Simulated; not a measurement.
Results at the PBE0-D4/def2-TZVP geometry: size of the dipole moment (ωB97M-V/def2-TZVPP) 1.16 D; HOMO energy (ωB97M-V/def2-TZVPP) -10.40 eV; HOMO–LUMO gap (PBE/def2-TZVPP) 5.83 eV.

Each molecule was computed in one conformer, which needn't be the lowest.

(1) Which molecule gave them?
A. `N[SiH2]B(F)F`
B. `C#C[SiH2]C[SiH3]`
C. `[SiH3]C=C=C[SiH3]`
D. `C1CCNC1`

Answers

(1) B. The others give `N[SiH2]B(F)F`: 1.64, -9.69, 4.16; `[SiH3]C=C=C[SiH3]`: 0.60, -9.80, 5.27; `C1CCNC1`: 1.29, -8.96, 5.29.

Wall-clock times of runs on species here: PBE0-D4/def2-TZVP vibrational analysis (3 runs), 52 s to 6.2 min each. They ran on 2 to 4 threads of AMD EPYC 7R43 or AMD EPYC 9R45 (where recorded). Some shared hosts; development build.
